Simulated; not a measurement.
Two structures of C2H6BFS, closed shell, reached by relaxing down either side of one saddle point (PBE0-D4/def2-TZVP). Energies are electronic, without zero-point energy. Basis: def2-TZVPP and def2-QZVPP; cores frozen in the correlated methods. Extrapolation: Hartree–Fock as exp(−7.88 √X), correlation as X^−2.97. First:

B1  (0.622, -0.217, 1.012)
C2  (-0.057, 0.364, -0.274)
C3  (-0.956, -0.614, -1.023)
S4  (1.754, 0.704, 2.085)
H5  (1.711, 1.842, 1.375)
F6  (0.386, -1.470, 1.394)
H7  (0.732, 0.744, -0.935)
H8  (-0.623, 1.258, 0.017)
H9  (-1.401, -0.149, -1.906)
H10  (-0.398, -1.492, -1.355)
H11  (-1.770, -0.971, -0.389)
(Å)

Second:

```csv
atom,x (Å),y (Å),z (Å)
B1,0.7432,-0.4608,2.4514
C2,-0.2631,0.8996,-0.6643
C3,-0.3749,-0.5318,-1.1592
S4,2.2764,-0.8602,2.1672
H5,0.7294,1.1015,-0.2534
F6,-0.4734,-0.1492,2.6856
H7,-0.4329,1.6145,-1.4728
H8,-0.9986,1.1130,0.1159
H9,-1.3690,-0.7383,-1.5627
H10,0.3514,-0.7360,-1.9491
H11,-0.1883,-1.2523,-0.3586
```

Task: Which bonds change from the first to the second?

Result: C₂H₆BFS ([CH3][CH2][B]([F])[SH]) → C₂H₆ (CC) + BSF; bonds formed: C2–H5; bonds broken: B1–C2, S4–H5.

Task: Give the saddle point's structure and its height above each. (An estimate is asked for; the value comes from the calculation.)

Result: The calculation gives: 2.474 eV above the first and 1.735 eV above the second (CCSD(T) at an estimated basis limit (MP2 extrapolated from triple and quadruple zeta, plus CCSD(T) − MP2 in triple zeta)).
```xyz
11
angstrom
B 0.5348 -0.0829 1.3682
C -0.1628 0.5961 -0.1428
C -0.5455 -0.5678 -1.0393
S 2.1556 0.3104 1.7342
H 1.0637 0.6758 0.3583
F -0.4202 -0.8245 1.9104
H 0.3027 1.4002 -0.7343
H -1.0011 1.0842 0.3619
H -1.1707 -0.2273 -1.8672
H 0.3437 -1.0386 -1.4632
H -1.1000 -1.3255 -0.4862
```

The T1 diagnostic stays at or below 0.015.

Labels in which every atom is bracketed show which atoms are joined, not bond orders.

For scale, one of the runs: CCSD(T)/def2-TZVPP, 250 basis functions, launched by `dft run in.yaml --threads 4 --pin off --events-out ev --progress --plain --max-ram 9574MiB`. The run took 2.3 min on 4 CPU threads of an Arm Neoverse V2 (shared host), with 5.5 GiB of host memory at its peak.
